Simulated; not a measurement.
Q: These are the eigenvalues of the occupied orbitals of an atom or ion with whole-number occupations (hartree). Calculated with a radial shooting solver on a logarithmic mesh with Libxc functionals: Dirac Kohn-Sham, PBEsol, spin-unpolarised, spherical densities, point nucleus.

orbital  eigenvalue
1s1/2     -4448.197
2s1/2     -1107.006
2p1/2     -1093.336
7s1/2     -78.87578

Which element is it, and in what charge state? The configuration may be excited. Open shells, if any, fill j = l - 1/2 first.

A: Z = 90, thorium, charge +84: Th84+ in [He] 2s2 2p1 7s1. The list shows which subshells hold electrons but not how many an open one holds; the 1s level, -4448.2 hartree, gives Z - s = 94.3 by -(Z - s)^2/2, which with screening and relativity narrows Z to a few neighbours, and the depths of the outer levels then fix element, charge and occupations together.

Run time: the run behind this took 0.06 s of wall time on one thread (processor not recorded).
